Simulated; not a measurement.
All-electron atom: Fl I in [Rn] 5f14 6d9.5 7s2 7p2 6f0.5 (fractional occupations, a model configuration). All-electron calculation, Dirac Kohn-Sham, LDA (Slater exchange, Perdew-Wang correlation), spin-unpolarised, spherical densities, point nucleus; open shells fill j = l - 1/2 first. Program: a radial shooting solver on a logarithmic mesh with Libxc functionals.

X-ray form factor f0, the Fourier transform of the density (f0(0) = 114):

| sin(theta)/lambda (1/angstrom) | f0 (electrons) |
|---|---|
| 0.05 | 112.111 |
| 0.1 | 108.369 |
| 0.15 | 103.271 |
| 0.2 | 97.716 |
| 0.25 | 92.254 |
| 0.3 | 87.129 |
| 0.4 | 78.072 |
| 0.5 | 70.416 |
| 0.6 | 63.878 |
| 0.8 | 53.427 |
| 1 | 45.693 |
| 1.25 | 38.706 |
| 1.5 | 33.556 |
| 2 | 25.771 |

Cost: the run behind this took 0.35 s of wall time on one thread (processor not recorded).
